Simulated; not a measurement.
Dispersion coefficients C6 (hartree bohr^6) between ground-configuration atoms and ions, from the Casimir-Polder integral (3/pi) of alpha_A(iw) alpha_B(iw). All-electron calculation, scalar-relativistic Kohn-Sham, exchange-only LDA, spin-unpolarised, spherical densities, finite nucleus; Fermi nuclear charge, rms radius of each element as measured or else 0.836 A^(1/3) + 0.57 fm. Program: a radial shooting solver on a logarithmic mesh with Libxc functionals. Response by self-consistent Sternheimer equations with the Hartree and adiabatic exchange-only LDA kernel, the relativistic mass of each level held fixed and spin-orbit coupling left out. For heavy and open-shell atoms this level of theory can miss by tens of per cent.

| C6 | Ru2+ | Ga | Cu3+ | Hs | Li | Pd |
|---|---|---|---|---|---|---|
| Ru2+ | 49.83 |  |  |  |  |  |
| Ga | 146.8 | 695.3 |  |  |  |  |
| Cu3+ | 13.50 | 33.01 | 4.108 |  |  |  |
| Hs | 167.5 | 620.1 | 41.18 | 631.0 |  |  |
| Li | 146.3 | 917.3 | 29.79 | 702.9 | 1409 |  |
| Pd | 106.0 | 400.4 | 26.15 | 400.9 | 466.8 | 255.8 |

Static polarisabilities (bohr^3): Ru2+ ([Kr] 4d6) 9.168, Ga ([Ar] 3d10 4s2 4p1) 82.94, Cu3+ ([Ar] 3d8) 1.750, Hs ([Rn] 5f14 6d6 7s2) 49.73, Li ([He] 2s1) 163.2, Pd ([Kr] 4d10) 35.02. The combination rule 2 Ca Cb / ((alpha_b/alpha_a) Ca + (alpha_a/alpha_b) Cb) gives 399.7 for Pd-Hs, against 400.9 from the integral.

Run times: 6 timed runs behind this took 0.08 to 1.2 s of wall time each (median 0.44 s), on one thread (processor not recorded).
